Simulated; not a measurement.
C2H8N2Si can be A, `CN(C)[Si]N`, or B, `C1NC[SiH2]N1`.

Calculated with an electronic-structure code (gas phase, PBE0-D4/def2-TZVP geometries, no zero-point term in ΔE). CCSD(T)/CBS is the MP2 limit (def2-TZVPP, def2-QZVPP) plus CCSD(T) − MP2 in def2-TZVPP, frozen cores. Functionals use def2-TZVPP. One conformer a species, not always the lowest.

Task: Which isomer does CCSD(T)/CBS put lower? Give the gap. (Estimate.)

Result: The calculation gave: A, by 55.7 kJ/mol.

Task: Give E(B) − E(A) in kJ/mol with BLYP-D4, LDA (SPW92), ωB97M-V, CCSD(T)/def2-TZVPP, CCSD/def2-TZVPP, r2SCAN-D4, HF/def2-TZVPP. (An estimate is asked.)

Result: The calculation gave: BLYP-D4 79.4, LDA (SPW92) 47.9, ωB97M-V 58.3, CCSD(T)/def2-TZVPP 57.8, CCSD/def2-TZVPP 55.5, r2SCAN-D4 50.8, HF/def2-TZVPP 44.8. None reverses the order clearly.

Task: Does the order hold for the free energy at 298.15 K (harmonic terms from PBE0-D4)? (Best estimate.)

Result: Computed: Yes: G(B) − G(A) = +51.4 kJ/mol, for one conformer each.

Largest T1 diagnostic: 0.013.

In def2-TZVPP, CCSD(T) changes the Hartree–Fock value by +13.0 kJ/mol (the triples alone add +2.3 kJ/mol) and MP2 changes it by +7.8 kJ/mol. From PBE to PBE0 (25 % exact exchange), in def2-TZVPP and without D4, E(B) − E(A) moves by −13.8 kJ/mol.

Wall times of runs on species here (13 atoms): BLYP-D4/def2-TZVPP single point (2 runs), 2.6 to 2.9 s each; B97M-V/def2-TZVPP single point (2 runs), 13 s each; MP2/def2-QZVPP single point (2 runs), 30 to 35 s each; CCSD(T)/def2-TZVPP single point (2 runs), 3.8 to 4.5 min each. They ran on 4 threads of Arm Neoverse V1 (where recorded). Some hosts were shared, so the times are rough. The program was a development build.
